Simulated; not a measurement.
Values are calculated unless marked as measured or tabulated.
All-electron atom: Co XXVI in [He].

Level of theory: non-relativistic Kohn-Sham, LDA (Slater exchange, Perdew-Wang correlation), spin-polarised, spherical densities, point nucleus (a radial shooting solver on a logarithmic mesh with Libxc functionals).

Energy parts (eV):
total: -19323.707
kinetic: 19318.228
electron-nucleus: -39151.294
Hartree: 904.428
exchange-correlation: -395.069

Orbitals (lengths in bohr, moments of r in powers of bohr):
| orbital | occ. | eigenvalue (eV) | <r> |
|---|---|---|---|
| 1s | 2 | -9274.571 | 0.05647 |
| 2s | 0 | -2215.821 | 0.2310 |
| 2p | 0 | -2180.343 | 0.1949 |

The highest occupied level is 1s at -9274.6 eV. Virial ratio -V/T = 2.00028. The electron density at the nucleus is 1.219e+04 e/bohr^3.

Timing: the calculation behind this needed 0.27 s of wall time on one thread (processor not recorded).
